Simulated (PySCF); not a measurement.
What does the PBE0-D3(BJ)/def2-SVP structure of InChI=1S/C4N4S4Si/c9-1-5-13(6-2-10,7-3-11)8-4-12 look like in three dimensions?

```xyz
13
C4N4S4Si angstrom
Si    -0.009   -0.004    0.002
N     -0.028   -0.007    1.699
C     -0.016   -0.010    2.897
S     -0.003   -0.014    4.463
N      1.597   -0.002   -0.545
C      2.730   -0.008   -0.936
S      4.210   -0.015   -1.447
N     -0.802    1.382   -0.570
C     -1.351    2.371   -0.967
S     -2.069    3.662   -1.487
N     -0.801   -1.388   -0.576
C     -1.353   -2.369   -0.986
S     -2.074   -3.651   -1.524
```

Any rigid rotation of these coordinates is as good. Atoms count from 1 in this order. All 4 C–S bonds measure 1.566 Å. All 4 N–Si bonds measure 1.696 Å. All 4 C–N bonds measure 1.199 Å. Si1 (silicon bonded to 4 N) is tetrahedral (angles from 109.4° to 109.5°).

Bonds between heavy atoms (Å): Si1–N2 1.696, Si1–N5 1.696, Si1–N8 1.696, Si1–N11 1.696, N2–C3 1.199, C3–S4 1.566, N5–C6 1.199, C6–S7 1.566, N8–C9 1.199, C9–S10 1.566, N11–C12 1.199, C12–S13 1.566.

Method: PBE0-D3(BJ)/def2-SVP geometry optimisation, gas phase (PySCF 2.14.0).

Point group: Td (every atom within 0.08 Å of its image). PBE0-D3(BJ)/def2-SVP frequencies: not computed here.

Hardware: 2 threads of an AMD EPYC 9R45, on a shared host. Cost: 98 s wall, 4.3 min CPU, 1.3 GiB resident at most. That covers the optimisation of the geometry.
